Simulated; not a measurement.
A set of 12 reactions (ligand exchange), with CCSD(T)/CBS values in kJ/mol:

```
                                                                                                         reaction      ΔE
                                        `[OH][Zr]([OH])([OH])[Cl]` + `C[SeH]` → `C[Se][Zr]([OH])([OH])[OH]` + HCl    69.4
                                                        `BC(F)C[SiH3]` + `CS[SiH2]O` → `BO[SiH2]SC` + `FCC[SiH3]`  -138.1
                                               `[NH2][Cd][O][SiH3]` + `OB(O)F` → `OB(F)O[SiH3]` + `[NH2][Cd][OH]`    20.1
                                           `[SiH3][AlH][Br]` + `NC([SiH3])S` → `NC([SiH3])S[SiH3]` + `[AlH2][Br]`   -50.0
                                                           `[CH3][SbH][SiH3]` + `BN` → `BN[SiH3]` + `[CH3][SbH2]`    -2.0
`[OH][Ge]([OH])([OH])[SiH3]` + `[OH][Al]([OH])[O][SiH3]` → `[OH][Al]([O][SiH3])[O][SiH3]` + `[OH][GeH]([OH])[OH]`   -91.0
                                                       `O[SiH](O)[Si](F)(F)F` + NH₃ → `N[Si](F)(F)F` + `O[SiH2]O`   -99.5
                                                                `CC[SiH2][SiH3]` + `BN` → `BN[SiH2][SiH3]` + `CC`   -43.4
                                                                                    `BOCBS` + PH₃ → `PBS` + `BOC`   -17.8
                                                                    `B[SiH2]CN` + `CSC=N` → `BN=CSC` + `NC[SiH3]`  -141.4
                                      `[NH2][GaH][SiH2][SiH3]` + `CC(O)F` → `CC(F)[O][GaH][NH2]` + `[SiH3][SiH3]`   -36.3
                                        `FB([SiH3])C[SiH3]` + `N[SiH](N)Cl` → `N[SiH](Cl)N[SiH3]` + `CB(F)[SiH3]`   -43.3
```

Isolated molecules relaxed with PBE0-D4/def2-TZVP; ΔE leaves out vibrations. CBS: MP2 limit from def2 TZ/QZ plus the TZ coupled-cluster correction, frozen cores. This one scheme is used for every species. Functionals use def2-TZVPP. B3LYP here is the variant with VWN-RPA as its local correlation; programs differ in this. def2 core potentials past Kr. For Br, Cd, Ga, Ge, Sb, Se, Zr outer-core shells are correlated without core-valence functions, which leaves a few kJ/mol of doubt a bond. Scalar relativity is left out up to krypton. Each species was taken in one conformer, which may not be the lowest.

Task: Give the mean, mean absolute and largest difference (level minus CCSD(T)/CBS, kJ/mol) for: r2SCAN-D4, PBE0-D4, ωB97X-V, ωB97M-V, B2PLYP, r2SCAN, PBE0, B3LYP, HF/def2-TZVPP, MP2/def2-TZVPP, CCSD/def2-TZVPP, CCSD(T)/def2-TZVPP, HF/CBS(def2), MP2/CBS(def2). (Estimate.)

Result: Computed: 
| level | mean | mean absolute | largest |
| --- | --- | --- | --- |
| r2SCAN-D4 | 1.0 | 3.9 | -13.0 |
| PBE0-D4 | 5.6 | 7.2 | 13.7 |
| ωB97X-V | 1.4 | 2.8 | 10.0 |
| ωB97M-V | 0.1 | 3.3 | 7.4 |
| B2PLYP | -2.4 | 3.9 | -11.5 |
| r2SCAN | 1.0 | 3.7 | -12.6 |
| PBE0 | 5.6 | 7.3 | 13.8 |
| B3LYP | -0.5 | 3.8 | -14.2 |
| HF/def2-TZVPP | -7.8 | 15.3 | -33.8 |
| MP2/def2-TZVPP | -3.9 | 4.7 | -9.1 |
| CCSD/def2-TZVPP | -1.2 | 4.5 | -8.0 |
| CCSD(T)/def2-TZVPP | -0.7 | 2.5 | -5.4 |
| HF/CBS(def2) | -8.7 | 16.0 | -37.1 |
| MP2/CBS(def2) | -3.2 | 3.7 | -11.1 |

The largest T1 diagnostic in the set is 0.016, for `[OH][Zr]([OH])([OH])[Cl]` (customary mark 0.02).

CCSD(T)/CBS is a level of theory with its own doubt, and the functionals carry their triple-zeta basis error, so these figures describe this set and don't rank the functionals.

Wall-clock times of runs on species here (2 to 14 atoms): PBE0-D4/def2-TZVPP single point (47 runs), 0.2 to 10 s each on 2 to 8 threads, plus one NVIDIA H100 GPU for 4 of the runs; r2SCAN-D4/def2-TZVPP single point (47 runs), 0.6 to 15 s each on 2 to 8 threads, plus one NVIDIA H100 GPU for 4 of the runs; wB97X-V/def2-TZVPP single point (47 runs), 0.6 to 18 s each on 2 to 8 threads, plus one NVIDIA H100 GPU for 4 of the runs; wB97M-V/def2-TZVPP single point (47 runs), 0.8 to 25 s each on 2 to 8 threads, plus one NVIDIA H100 GPU for 4 of the runs; CCSD(T)/def2-TZVPP single point (47 runs), 0.25 s to 11 min each on 2 to 8 threads, plus one NVIDIA H100 GPU for 8 of the runs; PBE0-D4/def2-TZVP vibrational analysis (37 runs), 1.5 s to 5.4 min each on 2 to 8 threads, plus one NVIDIA H100 GPU for 2 of the runs. They ran on various AMD EPYC, Arm Neoverse and Intel Xeon processors (where recorded). Some hosts and some GPUs were shared, and the program was a development build.
